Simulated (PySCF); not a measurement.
3-fluoropyridine (SMILES Fc1cccnc1)

Molfile (atoms numbered from 1):
```
C5H4FN
     RDKit          3D

 11 11  0  0  0  0  0  0  0  0999 V2000
    2.3828    0.1807    0.0156 F   0  0  0  0  0  0  0  0  0  0  0  0
    1.0679   -0.0094    0.0051 C   0  0  0  0  0  0  0  0  0  0  0  0
    0.2036    1.0757    0.0324 C   0  0  0  0  0  0  0  0  0  0  0  0
   -1.1623    0.8066    0.0193 C   0  0  0  0  0  0  0  0  0  0  0  0
   -1.5841   -0.5228   -0.0201 C   0  0  0  0  0  0  0  0  0  0  0  0
   -0.7434   -1.5537   -0.0460 N   0  0  0  0  0  0  0  0  0  0  0  0
    0.5607   -1.3066   -0.0338 C   0  0  0  0  0  0  0  0  0  0  0  0
    0.6020    2.0919    0.0629 H   0  0  0  0  0  0  0  0  0  0  0  0
   -1.8913    1.6195    0.0395 H   0  0  0  0  0  0  0  0  0  0  0  0
   -2.6530   -0.7623   -0.0311 H   0  0  0  0  0  0  0  0  0  0  0  0
    1.2531   -2.1558   -0.0553 H   0  0  0  0  0  0  0  0  0  0  0  0
  1  2  1  0
  2  3  1  0
  3  4  2  0
  4  5  1  0
  5  6  2  0
  6  7  1  0
  7  2  2  0
  3  8  1  0
  4  9  1  0
  5 10  1  0
  7 11  1  0
M  END
```

Level of theory: PySCF 2.14.0, quadratic response CAM-B3LYP/def2-TZVPD first hyperpolarisability, Taylor convention, gas phase. Geometry: PBE0-D3(BJ)/def2-SVP.

Question: What is the first hyperpolarisability, and how does it disperse?

Answer: In au, Taylor convention; the vector part is βᵢ = ⅓ Σⱼ (βᵢⱼⱼ + βⱼᵢⱼ + βⱼⱼᵢ); β∥ is 3/5 of the vector part along the dipole, the dipole points from − to +:
| process | λ (nm) | β vector norm | β∥ | β HRS | depolarisation ratio |
| --- | --- | --- | --- | --- | --- |
| static β(0;0,0) | ∞ | 170.8 | -34.8 | 64.7 | 7.26 |
| second harmonic β(−2ω;ω,ω) | 1907 | 176.9 | -36.1 | 67.0 | 7.28 |
| Pockels β(−ω;ω,0) | 1907 | 172.8 | -35.2 | – | – |
| second harmonic β(−2ω;ω,ω) | 1064 | 191.8 | -39.5 | 72.5 | 7.33 |
| Pockels β(−ω;ω,0) | 1064 | 177.3 | -36.2 | – | – |

Question: Which lowest excitations, dipole and polarisabilities go with it?

Answer: S1 5.03 eV (f = 0.004); S2 5.41 eV (f = 0.063); S3 5.66 eV (f = 0.000); dipole 2.07 D; isotropic α 63.8 au static, 64.0 au at 1907 nm, 64.5 au at 1064 nm, 64.7 au at 953.5 nm, 66.8 au at 532 nm.

Run time: the PySCF run behind this (11 atoms in its input) needed 64 s of wall time on one thread of Intel Xeon Platinum 8259CL, with a peak memory of 1.1 GiB. The host was shared with other jobs, which can slow a run.
